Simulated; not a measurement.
Mn(dme)(tfac)2 (C₁₄H₁₈F₆MnO₆). Charge 0, multiplicity 4. Geometry PBE-D4/def2-SVP; atoms count from 1.

```tsv
atom	x (Å)	y (Å)	z (Å)
Mn1	0.325	-0.187	-0.053
O2	-1.069	1.376	-1.043
C3	-1.553	1.066	-2.345
C4	-2.064	1.770	-0.093
C5	-2.646	0.552	0.619
O6	-1.632	-0.192	1.290
C7	-1.408	0.167	2.655
H8	-2.002	1.969	-2.816
H9	-2.297	0.240	-2.332
H10	-0.678	0.730	-2.930
H11	-1.549	2.436	0.628
H12	-2.870	2.352	-0.594
H13	-3.441	0.866	1.333
H14	-3.105	-0.140	-0.118
H15	-2.346	0.047	3.240
H16	-1.025	1.205	2.753
H17	-0.639	-0.529	3.036
O18	1.626	0.309	-1.456
C19	2.330	1.381	-1.524
C20	3.185	1.544	-2.757
C21	2.343	2.375	-0.505
C22	1.589	2.270	0.664
C23	1.597	3.393	1.696
F24	0.336	3.898	1.841
F25	2.405	4.418	1.355
F26	1.980	2.946	2.911
O27	0.785	1.311	1.003
H28	2.546	1.518	-3.665
H29	3.886	0.687	-2.841
H30	3.765	2.486	-2.752
H31	2.976	3.262	-0.633
O32	-0.591	-1.460	-1.091
C33	-0.647	-2.748	-0.896
C34	-1.388	-3.513	-1.960
C35	-0.102	-3.402	0.225
C36	0.633	-2.734	1.222
C37	1.086	-3.481	2.474
F38	2.422	-3.393	2.645
F39	0.757	-4.794	2.445
F40	0.505	-2.942	3.580
O41	0.989	-1.497	1.209
H42	-0.863	-3.409	-2.934
H43	-2.403	-3.084	-2.100
H44	-1.479	-4.588	-1.718
H45	-0.268	-4.481	0.335
```

Single mean-field runs in def2-TZVP are fitted with def2-universal-jkfit. The charge 0 quartet is spin-contaminated (final ⟨S²⟩ up to 4.21, 3.75 for a pure state). At PBE0-D4/def2-TZVP a sextet of charge 0 lies 1.38 eV below the quartet, each at its own geometry.

Estimate the Mulliken populations of the heavy atoms from the PBE0/def2-TZVP orbitals of the program.


```csv
atom,charge (e),spin (α − β),d electrons
Mn1,0.73,3.51,5.27
O2,-0.25,0.00,–
C3,-0.23,0.00,–
C4,-0.11,0.00,–
C5,-0.07,0.00,–
O6,-0.25,0.00,–
C7,-0.24,0.00,–
O18,-0.43,0.03,–
C19,0.43,-0.12,–
C20,-0.40,0.01,–
C21,-0.46,0.07,–
C22,0.31,-0.11,–
C23,0.45,0.00,–
F24,-0.17,0.00,–
F25,-0.16,0.00,–
F26,-0.15,0.00,–
O27,-0.43,-0.05,–
O32,-0.43,-0.06,–
C33,0.43,-0.16,–
C34,-0.40,0.01,–
C35,-0.47,0.08,–
C36,0.30,-0.19,–
C37,0.44,0.00,–
F38,-0.15,0.00,–
F39,-0.17,0.00,–
F40,-0.16,0.00,–
O41,-0.44,0.01,–
```
Mulliken values depend strongly on the basis.

Where does the spin sit?

Summed by element: Mn 3.51, O -0.06, C -0.40, H -0.03, F -0.01, of 3 unpaired in all. Largest on single atoms: Mn1 3.51, C36 -0.19, C33 -0.16.

And the Mayer bond orders between heavy atoms (over 0.3)?

Mn1–O18 0.57 (1.98 Å); Mn1–O27 0.60 (1.89 Å); Mn1–O32 0.67 (1.88 Å); Mn1–O41 0.64 (1.94 Å); O2–C3 0.95 (1.42 Å); O2–C4 0.92 (1.43 Å); C4–C5 1.03 (1.53 Å); C5–O6 0.95 (1.43 Å); O6–C7 0.93 (1.43 Å); O18–C19 1.38 (1.28 Å); C19–C20 0.97 (1.51 Å); C19–C21 1.25 (1.42 Å); C21–C22 1.47 (1.39 Å); C22–C23 1.03 (1.53 Å); C22–O27 1.29 (1.30 Å); C23–F24 1.11 (1.37 Å); C23–F25 1.15 (1.35 Å); C23–F26 1.16 (1.35 Å); O32–C33 1.26 (1.30 Å); C33–C34 0.97 (1.51 Å); C33–C35 1.37 (1.41 Å); C35–C36 1.36 (1.41 Å); C36–C37 1.04 (1.53 Å); C36–O41 1.30 (1.29 Å); C37–F38 1.16 (1.35 Å); C37–F39 1.14 (1.35 Å); C37–F40 1.13 (1.36 Å).
